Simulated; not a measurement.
Reactions of `[F][Sn]([F])([F])[O][SiH3]`.

Isolated molecules relaxed with PBE0-D4/def2-TZVP; ΔE leaves out vibrations. CBS: MP2 limit from def2 TZ/QZ plus the TZ coupled-cluster correction, frozen cores. This one scheme is used for every species. def2 core potentials past Kr. For In, Sn outer-core shells are correlated without core-valence functions, which leaves a few kJ/mol of doubt a bond. One conformer a species, not always the lowest.

| reaction | MP2/CBS(def2) (kJ/mol) | CCSD(T)/CBS(def2) (kJ/mol) |
| --- | --- | --- |
| `[F][Sn]([F])([F])[O][SiH3]` + `CC(F)S` → `FC([SiH3])S` + `C[O][Sn]([F])([F])[F]` | 198 | 191 |
| `[F][Sn]([F])([F])[O][SiH3]` + `COC#C[SiH3]` → `[F][Sn]([F])([F])[SiH3]` + `COC#CO[SiH3]` | 150 | 142 |
| `[F][Sn]([F])([F])[O][SiH3]` + `O=CO` → `O=CO[SiH3]` + `[OH][Sn]([F])([F])[F]` | 19 | 19 |
| `[F][Sn]([F])([F])[O][SiH3]` + `[OH][In]([F])[F]` → `[F][In]([F])[O][SiH3]` + `[OH][Sn]([F])([F])[F]` | 1 | 1 |

Largest T1 diagnostic: 0.018, for `[OH][In]([F])[F]`.

Wall times of runs on species here: PBE0-D4/def2-TZVP vibrational analysis (11 runs), 32 s to 4.3 min each. They ran on 2 to 8 threads of various AMD EPYC, Arm Neoverse and Intel Xeon processors (where recorded). Some shared hosts; development build.
